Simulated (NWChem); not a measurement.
Species: CH$_{8}$BN; SMILES of its parts CB.N

```xyz
11

B      0.6974    -0.0882     0.0000
H      1.3778     0.0267    -1.0181
H      1.3780     0.0269     1.0180
C     -0.2882    -1.3625     0.0002
H      0.3084    -2.2896     0.0013
H     -0.9412    -1.4216    -0.8909
H     -0.9424    -1.4204     0.8906
N     -0.2402     1.2652    -0.0001
H     -0.8430     1.2949    -0.8241
H      0.3355     2.1074    -0.0008
H     -0.8421     1.2956     0.8245
```
Atoms are numbered in this order, from 1.

Level: PBE0/def2-SVP (NWChem), optimised geometry, unscaled harmonic frequencies. 

List the harmonic frequencies with IR intensities, and the thermochemistry.


```csv
frequency (cm⁻¹),IR intensity (km/mol)
215,2.1
234,3.1
290,14.8
614,0.7
643,6.5
697,1.4
710,2.6
851,10.2
983,15.0
1045,11.2
1077,19.9
1163,115.1
1185,30.9
1294,145.1
1314,20.9
1448,0.7
1451,3.1
1625,28.9
1628,20.3
2426,175.7
2466,256.6
3012,34.4
3083,55.4
3128,21.3
3485,4.4
3602,35.4
3618,44.9
```

The zero-point energy is 61.9 kcal/mol and the thermal correction to the enthalpy at 298.15 K (with zero-point energy) comes out as 65.6 kcal/mol. The heat capacity Cv is 17.5 cal/(mol K). The entropy at 298.15 K and 1 atm (symmetry number 1) comes out as 67.7 cal/(mol K) and the dipole moment comes out as 5.36 D.

Rigid rotor and harmonic oscillator.
